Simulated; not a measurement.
Ionisation ladder of lithium, from Li I to Li III. Each ion is in the ground configuration listed by NIST, and IE = E(next ion) - E(this ion), with E = 0 for the bare nucleus. Method: non-relativistic Kohn-Sham, PBE, spin-polarised, spherical densities, point nucleus; open shells are filled with parallel spins first; computed with a radial shooting solver on a logarithmic mesh with Libxc functionals.

species  configuration  IE, Delta-SCF (eV)  -e(HOMO) (eV)   HOMO  IE, NIST (eV)    kind  error (eV)
Li I          [He] 2s1               5.590          3.228  2s up          5.392    exp.      +0.198
Li II             [He]              75.361         60.409     1s         75.640  theory      -0.279
Li III             1s1              122.11         103.68  1s up         122.45  theory        -0.3

Reference values: NIST Atomic Spectra Database (exp. = measured, semi-emp. = semi-empirical, theory = theoretical value adopted there). The ionisation energy per charge of the ion left behind rises most, in proportion, at Li II ([He]), from 5.590 to 37.680 eV.

Time and hardware: 3 timed runs behind this took 0.02 to 2.8 s of wall time each, on one thread (processor not recorded).
